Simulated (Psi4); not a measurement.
Someone meant to run PBE0/cc-pVDZ run with Psi4 1.11 on CHO2 (SMILES O=[C-]O), charge -1, singlet, geometry from GFN2-xTB (a gas-phase anion, which may not be bound at this level).

Here is a job for Psi4.
```
memory 2 GB

molecule {
-1 1
O 
C  1 1.499055
O  4 1.253718 1 109.841687
H  1 0.971911 2 107.562135 3 -0.000001
}

set basis cc-pvdz

energy('pbe0')
print_variables()
```

It wrote (shortened):

```
Traceback (most recent call last):
  File "psi4", line 375, in <module>
  File "<string>", line 15, in <module>
  File "site-packages/psi4/driver/molutil.py", line 288, in geometry

RuntimeError:
Fatal Error: Error finding defined anchor atom 4
The most recent 5 function calls were:

psi::PsiException::PsiException(std::__cxx11::basic_string<char, std::char_traits<char>, std::allocator<char> >, char const*, int)

Printing out the relevant lines from the Psithon --> Python processed input file:
    from psi4.driver.wrapper_database import database, db, DB_RGT, DB_RXN
    from psi4.driver.wrapper_autofrag import auto_fragments
    psi4_io = core.IOManager.shared_object()
    core.set_memory_bytes(2000000000)

--> geometry("""
    -1 1
    O
    C  1 1.499055
    O  4 1.253718 1 109.841687
    H  1 0.971911 2 107.562135 3 -0.000001

!----------------------------------------------------------------------------------!
!                                                                                  !
! Fatal Error: Error finding defined anchor atom 4                                 !
! The most recent 5 function calls were:                                           !
! psi::PsiException::PsiException(std::__cxx11::basic_string<char,                 !
!     std::char_traits<char>, std::allocator<char> >, char const*, int)            !
!                                                                                  !
!----------------------------------------------------------------------------------!
```

Task: What went wrong, and how is it mended?

Result: Row 3 of the Z-matrix refers to an atom that comes later. The program stops before any SCF cycle: `Fatal Error: Error finding defined anchor atom 4`. Mend: refer to earlier atoms only.
```diff
 C  1 1.499055
-O  4 1.253718 1 109.841687
+O  2 1.253718 1 109.841687
 H  1 0.971911 2 107.562135 3 -0.000001
```
The mended run converges to -188.92233 Eh.
